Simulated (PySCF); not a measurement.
**Two-component Hartree-Fock for Ra⁸⁷⁺ (radium, charge +87)**

Start: 1s1; 1s1/2 filled at m_j = +1/2. Calculated with PySCF 2.14 in an uncontracted even-tempered set (14 s from 350 bohr⁻², ratio 2.4; 12 p from 460 bohr⁻², ratio 2.4; 3 d from 1400 bohr⁻², ratio 2.6; 3 f from 2100 bohr⁻², ratio 2.6): generalised Hartree-Fock with the X2C-1e Hamiltonian and a Gaussian nucleus; one run each with spin-orbit coupling (SO) switched off, then screened by Boettger's factors.

```
spinor shell  electrons  ε, spin-free (eV)  ε, screened SO (eV)  weight of nominal j (screened SO)  rms radius, screened SO (bohr)
       1s1/2          1          -119158.7            -119158.7                              1.000                          0.0161
```

```csv
quantity,spin-free,screened SO
E (hartree),-4379.00065,-4379.00065
M_J,1/2,1/2
⟨J²⟩,0.750,0.750
⟨L²⟩,0.000,0.000
⟨S²⟩,0.750,0.750
```

Breit and QED terms are absent; they matter most for the inner s and p1/2 levels.

Densities and radii are taken from the X2C orbitals without a picture-change correction, which distorts them close to the nucleus.

Without spin-orbit coupling the j labels of p, d and f shells carry no meaning; the spin-free column gives the mean over the occupied spinors of each nl shell.
